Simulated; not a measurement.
Results of a calculation; reference values are marked as such.
Species: Am IV. Configuration: [Rn] 5f6 (the NIST ground configuration). Code: a radial shooting solver on a logarithmic mesh with Libxc functionals. Model: scalar-relativistic Kohn-Sham, Wu-Cohen GGA, spin-polarised, spherical densities, finite nucleus; open shells are filled with parallel spins first (spin-orbit coupling, left out, can overturn this in heavy ions); Fermi nuclear charge, rms radius 5.9048 fm.

Local quantities along the radius. ELF = 1/(1 + alpha^2) is the electron localisation function; alpha = (tau - tau_W)/tau_unif compares the Pauli kinetic energy density with that of the uniform gas (summed over spins). tau is taken from the large components.

r (bohr)	ELF	alpha
0.000969	1.000	0.02028
0.001313	0.999	0.02389
0.00178	0.999	0.02943
0.002412	0.999	0.03839
0.003295	0.997	0.05442
0.004466	0.993	0.08409
0.006053	0.979	0.1459
0.008203	0.923	0.2879
0.01112	0.722	0.6208
0.01507	0.412	1.194
0.02042	0.353	1.355
0.02768	0.577	0.8557
0.03751	0.743	0.5875
0.05083	0.622	0.7796
0.06945	0.354	1.352
0.09412	0.546	0.9114
0.1276	0.696	0.6606
0.1729	0.367	1.313
0.2343	0.492	1.016
0.3175	0.713	0.6347
0.4303	0.395	1.238
0.5832	0.459	1.086
0.7904	0.622	0.7800
1.071	0.423	1.168
1.452	0.544	0.9156
1.983	0.555	0.8958
2.688	0.197	2.018
3.643	0.010	10.05
4.937	0.000	114.7

On this mesh the ELF has minima near r = 0.018, 0.069, 0.20, 0.50, 1.1 bohr, which separate the shells, and maxima near 0.038 (0.74), 0.13 (0.70), 0.32 (0.71), 0.68 (0.63), 1.7 (0.60).

Timing: the run behind this took 0.47 s of wall time on one thread (processor not recorded).
